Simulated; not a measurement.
Species: the lithium ion Li2+. Configuration: 1s1.

Method: scalar-relativistic Kohn-Sham, r2SCAN, spin-polarised, spherical densities, finite nucleus; open shells are filled with parallel spins first; meta-GGA in the generalised Kohn-Sham scheme; Fermi nuclear charge, rms radius 2.444 fm; computed with a radial shooting solver on a logarithmic mesh with Libxc functionals.

Energy parts (eV):
total: -122.471
kinetic: 122.501
electron-nucleus: -244.962
Hartree: 25.461
exchange-correlation: -25.470

Orbitals (lengths in bohr, moments of r in powers of bohr; r(max) is where P^2 peaks):
| orbital | occ. | eigenvalue (eV) | r(max) |
|---|---|---|---|
| 1s up | 1 | -105.6254 | 0.3319 |

The highest occupied level is 1s up at -105.63 eV. The spin density at the nucleus is 8.699 e/bohr^3 (1s 8.699). For comparison, the ionisation energy in NIST's Atomic Spectra Database is 122.45 eV (theoretical). In exact Kohn-Sham theory the highest level is minus the ionisation energy, but local and semilocal functionals leave it too shallow, through self-interaction and a potential that decays too fast; potentials with the right tail come closer. The electron density at the nucleus is 8.699 e/bohr^3 (large components only). Summed over all electrons, <r^2> = 0.3367 bohr^2, which gives a Langevin (diamagnetic) susceptibility term of -0.267 x 10^-6 cm^3/mol. Spin moment in Bohr magnetons: 1.

Cost: the calculation behind this took 0.05 s (wall time) on one thread (processor not recorded).
